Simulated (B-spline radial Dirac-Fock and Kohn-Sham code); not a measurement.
**Th¹⁴⁺: scattering cross sections and density moments**

System: the Th¹⁴⁺ ion, [Xe] 4f14 5d8.

Model: Dirac-Fock orbitals of the configuration average with a finite nucleus. Program: a B-spline atomic structure program.

```
Sum of ⟨r⟩                          : 27.71 bohr
Sum of ⟨r²⟩                         : 17.24 bohr²
Sum of ⟨1/r⟩                        : 747.30 per bohr
Langevin diamagnetic susceptibility : -13.7 × 10⁻⁶ cm³/mol
Lamb shielding (α²/3)Σ⟨1/r⟩         : 13260 ppm
```

Coherent scattering is the Thomson cross section weighted by f₀², without anomalous dispersion; incoherent scattering is Klein-Nishina weighted by S. The Lamb formula is the non-relativistic shielding expression. Electron correlation is left out. A dash stands where the photon energy is too low for the impulse approximation behind that column.

```csv
hν (keV),coherent (b),incoherent (b),incoherent per electron (b)
1,3801,–,–
5,3044,4.079,0.0537
17.4793,1156,16.05,0.211
30,583.2,22.39,0.295
100,92.90,30.10,0.396
200,27.75,27.94,0.368
500,5.143,21.25,0.280
1000,1.357,15.83,0.208
```

Incoherent scattering overtakes coherent scattering between 100 and 200 keV.

Values without a named source are computed, but for edge energies of neutral atoms, which are taken from tables.
